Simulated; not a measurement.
Reactions of `CC#CB(S)Cl`.

Calculated with an electronic-structure code (gas phase, PBE0-D4/def2-TZVP geometries, no zero-point term in ΔE). CBS: MP2 limit from def2 TZ/QZ plus the TZ coupled-cluster correction, frozen cores. This one scheme is used for every species, atoms too. DFT in def2-TZVPP. Open shells (•) are unrestricted, without spin–orbit coupling. Spin–orbit coupling would lower the free atoms: a little for B, C, Cl, S. Bonds to Br are less sure, by a few kJ/mol each and by 10 to 20 or more in all where they break to atoms, as the def2 sets lack core-valence functions. Scalar relativity is left out up to krypton. Each species was taken in one conformer, which may not be the lowest.

```csv
reaction,PBE-D4 (eV),HF/CBS(def2) (eV),B2PLYP (eV),CCSD(T)/CBS(def2) (eV)
`CC#CB(S)Cl` → `CBC(Cl)=C=S`,1.72,2.25,1.93,2.01
`CC#CB(S)Cl` + H–F → `FB(S)Cl` + `C#CC`,-0.67,-1.02,-0.81,-0.73
`CC#CB(S)Cl` + H₂ → `SBCl` + `C#CC`,0.44,0.05,0.31,0.31
`CC#CB(S)Cl` + CH₃OH → `COB(S)Cl` + `C#CC`,-0.66,-0.90,-0.77,-0.80
`CC#CB(S)Cl` + `S=CS` → `S=CB(S)Cl` + `CC#CS`,0.94,0.86,0.91,0.83
`CC#CB(S)Cl` → B• + 3 C• + Cl• + 4 H• + S•,44.54,31.92,42.68,42.83
`CC#CB(S)Cl` → `ClC1=CCSB1`,0.20,0.61,0.47,0.33
`CC#CB(S)Cl` + `O=CC[SiH3]` → `O=CB(S)Cl` + `CC#CC[SiH3]`,0.75,0.83,0.80,0.77
`CC#CB(S)Cl` + HBr → `SB(Cl)Br` + `C#CC`,-0.09,-0.12,-0.11,-0.19
`CC#CB(S)Cl` + `CCC=S` → `CCB(S)Cl` + `CC#CC=S`,0.22,0.44,0.32,0.33
```

Largest T1 diagnostic: 0.018, for `S=CS`.

Wall times of runs on species here (2 to 13 atoms): PBE-D4/def2-TZVPP single point (21 runs), 0.1 to 4.8 s each; PBE0-D4/def2-TZVP vibrational analysis (17 runs), 0.15 s to 3.3 min each. They ran on 2 to 4 threads of various AMD EPYC and Arm Neoverse processors (where recorded). Some hosts were shared with other jobs. The program was a development build.
